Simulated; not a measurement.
Ac+, 88 electrons, occupied as [Rn] 7s2.

Method: Dirac Kohn-Sham, PBEsol, spin-unpolarised, spherical densities, finite nucleus; Fermi nuclear charge, rms radius 5.6697 fm; computed with a radial shooting solver on a logarithmic mesh with Libxc functionals.

Energy parts (hartree):
part                       energy
total                 -25766.8004
kinetic                30990.5819
electron-nucleus      -65976.8876
Hartree                 9663.1152
exchange-correlation    -443.6099

Orbitals (lengths in bohr, moments of r in powers of bohr; <r^-3> diverges for s and p1/2; r(90%) holds 90 % of the orbital's charge):
\begin{tabular}{lrrrrrr}
orbital & occ. & eigenvalue (hartree) & <r^-3> & <1/r> & r(90%) & small-component weight \\ \hline
1s1/2 & 2 & -3922.233 & - & 115.6 & 0.0265 & 1.18e-01 \\
2s1/2 & 2 & -723.6059 & - & 29.02 & 0.0939 & 2.76e-02 \\
2p1/2 & 2 & -697.6306 & - & 29.00 & 0.0815 & 2.77e-02 \\
2p3/2 & 4 & -578.2775 & 31320 & 21.93 & 0.0945 & 2.38e-02 \\
3s1/2 & 2 & -180.6002 & - & 10.59 & 0.228 & 9.42e-03 \\
3p1/2 & 2 & -168.6660 & - & 10.51 & 0.220 & 9.38e-03 \\
3p3/2 & 4 & -141.4166 & 7656 & 8.647 & 0.244 & 8.21e-03 \\
3d3/2 & 4 & -122.0480 & 1358 & 8.551 & 0.219 & 8.10e-03 \\
3d5/2 & 6 & -116.4232 & 1064 & 8.162 & 0.226 & 7.81e-03 \\
4s1/2 & 2 & -45.04144 & - & 4.534 & 0.484 & 3.37e-03 \\
4p1/2 & 2 & -39.69785 & - & 4.427 & 0.488 & 3.27e-03 \\
4p3/2 & 4 & -32.71416 & 1979 & 3.784 & 0.539 & 2.82e-03 \\
4d3/2 & 4 & -24.07173 & 326.3 & 3.600 & 0.551 & 2.61e-03 \\
4d5/2 & 6 & -22.77658 & 249.2 & 3.463 & 0.566 & 2.50e-03 \\
4f5/2 & 6 & -11.44759 & 59.83 & 3.180 & 0.587 & 2.16e-03 \\
4f7/2 & 8 & -11.12137 & 56.22 & 3.129 & 0.595 & 2.11e-03 \\
5s1/2 & 2 & -9.86167 & - & 1.982 & 1.01 & 1.04e-03 \\
5p1/2 & 2 & -7.84508 & - & 1.869 & 1.07 & 9.47e-04 \\
5p3/2 & 4 & -6.27477 & 442.7 & 1.634 & 1.18 & 7.97e-04 \\
5d3/2 & 4 & -3.32576 & 58.29 & 1.403 & 1.38 & 6.11e-04 \\
5d5/2 & 6 & -3.09853 & 43.90 & 1.353 & 1.43 & 5.79e-04 \\
6s1/2 & 2 & -1.74264 & - & 0.8273 & 2.27 & 2.44e-04 \\
6p1/2 & 2 & -1.17999 & - & 0.7285 & 2.58 & 1.93e-04 \\
6p3/2 & 4 & -0.92801 & 69.00 & 0.6351 & 2.92 & 1.52e-04 \\
7s1/2 & 2 & -0.34170 & - & 0.3206 & 5.59 & 4.19e-05 \\
\end{tabular}

The highest occupied level is 7s1/2 at -9.298 eV. Summed over all electrons, <r^2> = 87.48 bohr^2, which gives a Langevin (diamagnetic) susceptibility term of -69.3 x 10^-6 cm^3/mol. The electron density at the nucleus is 4.84e+06 e/bohr^3.

The calculation behind this took 0.15 s of wall time on one thread (processor not recorded).
